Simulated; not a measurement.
Reactions of `[NH2][GaH][BH][SiH3]`.

Calculated with an electronic-structure code (gas phase, PBE0-D4/def2-TZVP geometries, no zero-point term in ΔE). CCSD(T)/CBS is the MP2 limit (def2-TZVPP, def2-QZVPP) plus CCSD(T) − MP2 in def2-TZVPP, frozen cores. This one scheme is used for every species, atoms too. Functionals use def2-TZVPP. Open shells (•) are unrestricted, without spin–orbit coupling. Spin–orbit coupling would lower the free atoms: a little for B, Si; clearly for Ga. def2 core potentials past Kr. For Ga, Ge, In outer-core shells are correlated without core-valence functions, so the limit isn't a true one: a few kJ/mol of doubt a bond, and 10 to 20 or more in all where bonds break to atoms. Scalar relativity is left out up to krypton. One conformer a species, not always the lowest. Close contacts that the SMILES don't draw, and that count in the energies: H···B 1.28 Å in `B[SiH2]CB[SiH3]`.

```tsv
reaction	CCSD(T)/CBS(def2) (kJ/mol)
`[NH2][GaH][BH][SiH3]` + `O=C[SiH2][CH2][InH2]` → `[SiH3]B[CH2][InH2]` + `[NH2][GaH][SiH2]C=O`	?
`[NH2][GaH][BH][SiH3]` + `C#[C][GeH2][F]` → `C#[C][GeH2][GaH][NH2]` + `FB[SiH3]`	-125
`[NH2][GaH][BH][SiH3]` + `CCSC=O` → `O=CSB[SiH3]` + `C[CH2][GaH][NH2]`	-110
`[NH2][GaH][BH][SiH3]` + `CN[SiH3]` → `[SiH3]BN[SiH3]` + `[CH3][GaH][NH2]`	?
`[NH2][GaH][BH][SiH3]` + H₂ → `[SiH3][BH][GaH2]` + NH₃	34
`[NH2][GaH][BH][SiH3]` + `B[SiH2]C` → `B[SiH2]CB[SiH3]` + `[NH2][GaH2]`	-73
`[NH2][GaH][BH][SiH3]` + `OCF` → `FCOB[SiH3]` + `[NH2][GaH2]`	-130
`[NH2][GaH][BH][SiH3]` + dimethylamine → `CN(C)B[SiH3]` + `[NH2][GaH2]`	-168
`[NH2][GaH][BH][SiH3]` → B• + Ga• + 7 H• + N• + Si•	?
`[NH2][GaH][BH][SiH3]` + `O[SiH2]O[SiH2]F` → `[NH2][GaH][O][SiH2]O` + `F[SiH2]B[SiH3]`	58
```

Question: Fill in the missing values. (Best estimate.)

Answer: the program gave: `[NH2][GaH][BH][SiH3]` + `O=C[SiH2][CH2][InH2]` → `[SiH3]B[CH2][InH2]` + `[NH2][GaH][SiH2]C=O`: -86.9 kJ/mol; `[NH2][GaH][BH][SiH3]` + `CN[SiH3]` → `[SiH3]BN[SiH3]` + `[CH3][GaH][NH2]`: -219.9 kJ/mol; `[NH2][GaH][BH][SiH3]` → B• + Ga• + 7 H• + N• + Si•: +3229.6 kJ/mol.

Largest T1 diagnostic: 0.017, for `O=CSB[SiH3]`.

Wall times of runs on species here (2 to 15 atoms): PBE0-D4/def2-TZVPP single point (26 runs), 0.05 to 5.5 s each on 2 to 4 threads, plus one NVIDIA H100 GPU for 2 of the runs; MP2/def2-QZVPP single point (23 runs), 4.3 to 44 s each on 2 to 4 threads, plus one NVIDIA H100 GPU for 2 of the runs; PBE0-D4/def2-TZVP relaxation (26 runs), 0.15 s to 2.9 min each on 2 to 4 threads, plus one NVIDIA H100 GPU for 2 of the runs; PBE0-D4/def2-TZVP vibrational analysis (18 runs), 0.15 s to 4.7 min each on 2 to 4 threads. They ran on various AMD EPYC, Arm Neoverse and Intel Xeon processors (where recorded). Some hosts and some GPUs were shared, and the program was a development build.
